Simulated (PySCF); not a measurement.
Species: C5H7O3PSi.
Bonds: C1–O2, O2–C3, C3–O4 (double), C3–C5, C5–O6 (aromatic), O6–C7 (aromatic), C7–Si8, C7–C9 (aromatic), C9–P10 (aromatic), C5–P10 (aromatic). Hydrogens: H11, H12, H13 on C1; H14, H15, H16 on Si8; H17 on C9.

Torsions of this conformer, `[CH3:1][O:2][C:3](=[O:4])[c:5]1[o:6][c:7]([SiH3:8])[cH:9][p:10]1`: C1–O2–C3–O4 1°, O2–C3–C5–O6 -179°.

The closed-shell ground state was solved at several levels (PySCF, density fitting, gas phase, non-relativistic). One conformer (not necessarily the lowest) at the PBE0-D3(BJ)/def2-SVP geometry, without solvent, vibrations or thermal averaging.

```csv
level,basis functions,total energy (Eh),HOMO (eV),LUMO (eV),gap (eV),dipole (D)
PBE0/pcSseg-1,219,-1050.4556,-7.32,-2.10,5.22,1.53
CAM-B3LYP/def2-SVPD,273,-1050.5899,-8.47,-1.10,7.37,1.82
```

(1) What might HF/pcSseg-1 (219 basis functions) give for the same quantities?

(2) Over all these levels, which gives the widest orbital gap and which the narrowest?

(3) How far do the dipole and the HOMO energy spread over the levels?

Answers

(1) Total energy -1047.5411 Eh, HOMO -9.24 eV, LUMO 1.18 eV, gap 10.42 eV, dipole 1.96 D.

(2) HF/pcSseg-1 (Hartree–Fock, all exact exchange) has the widest, 10.42 eV, and PBE0/pcSseg-1 (global hybrid, 25 % exact exchange) the narrowest, 5.22 eV. The two share the basis. From the narrowest to the widest the HOMO moves by -1.92 eV and the LUMO by +3.28 eV. The HOMO need not be the same orbital at Hartree–Fock and at DFT levels.

(3) The dipole runs from 1.53 to 1.96 D (mean 1.77 D) and the HOMO from -9.24 to -7.32 eV.

Wall times with 17 atoms in the input: HF/pcSseg-1 NMR shielding, 21 s; PBE0/pcSseg-1 NMR shielding, 36 s; TDDFT CAM-B3LYP/def2-SVPD, 5.1 min. They ran on one thread of AMD EPYC 7R43. This isn't a like-for-like benchmark. The hosts were shared with other jobs, which can slow a run.
